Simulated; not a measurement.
Reactions of C$_{3}$H$_{9}$NSi (`CC(=N)C[SiH3]`).

Calculated with an electronic-structure code (gas phase, PBE0-D4/def2-TZVP geometries, no zero-point term in ΔE). CBS: MP2 limit from def2 TZ/QZ plus the TZ coupled-cluster correction, frozen cores. This one scheme is used for every species. DFT in def2-TZVPP. Triplets are unrestricted, without spin–orbit coupling. Elements past krypton have def2 core potentials. For Br, I, In, Sn outer-core shells are correlated without core-valence functions, which leaves a few kJ/mol of doubt a bond. Scalar relativity is left out up to krypton. One conformer a species, not always the lowest.

| reaction | ωB97X-V (kJ/mol) | B2PLYP (kJ/mol) | CCSD/CBS(def2) (kJ/mol) | CCSD(T)/CBS(def2) (kJ/mol) |
| --- | --- | --- | --- | --- |
| `CC(=N)C[SiH3]` → `[CH2]` (triplet) + `N=CC[SiH3]` | 471 | 448 | 448 | 460 |
| `CC(=N)C[SiH3]` + CH₃OH → `COC(C)=N` + `C[SiH3]` | -43 | -43 | -33 | -33 |
| `CC(=N)C[SiH3]` + `[CH3][InH2]` → `[CH3][InH][CH2][SiH3]` + `CC=N` | -9 | -17 | -21 | -22 |
| `CC(=N)C[SiH3]` + H₂ → `N=CC[SiH3]` + CH₄ | -44 | -51 | -47 | -43 |
| `CC(=N)C[SiH3]` + `NC(F)S` → `NC(F)([SiH3])S` + `CC(C)=N` | 9 | 9 | 10 | 8 |
| `CC(=N)C[SiH3]` + HI → `CC(=N)CI` + SiH₄ | 42 | 36 | 37 | 35 |
| `CC(=N)C[SiH3]` + `[F][AlH][SH]` → `[F][AlH][S][SiH3]` + `CC(C)=N` | -63 | -64 | -65 | -65 |
| `CC(=N)C[SiH3]` + `O[SiH](Cl)Br` → `O[Si]([SiH3])(Cl)Br` + `CC(C)=N` | -7 | -5 | -4 | -5 |
| `CC(=N)C[SiH3]` + `[CH3][SnH3]` → `[CH3][SnH2][CH3]` + `N=CC[SiH3]` | 3 | -3 | -6 | -6 |
| `CC(=N)C[SiH3]` + `BOC=C` → `BOC(=C)[SiH3]` + `CC(C)=N` | 5 | 6 | 6 | 5 |

Largest T1 diagnostic: 0.014, for `BOC(=C)[SiH3]`.

Wall-clock times of runs on species here (2 to 14 atoms): PBE0-D4/def2-TZVPP single point (25 runs), 0.05 to 13 s each; wB97X-V/def2-TZVPP single point (25 runs), 0.15 to 22 s each; PBE0-D4/def2-TZVP vibrational analysis (21 runs), 0.15 s to 4.8 min each; CCSD(T)/def2-TZVPP single point (25 runs), 0.1 s to 5.6 min each. They ran on 2 to 4 threads of various AMD EPYC, Arm Neoverse and Intel Xeon processors (where recorded). Some hosts were shared, so the times are rough. The program was a development build.
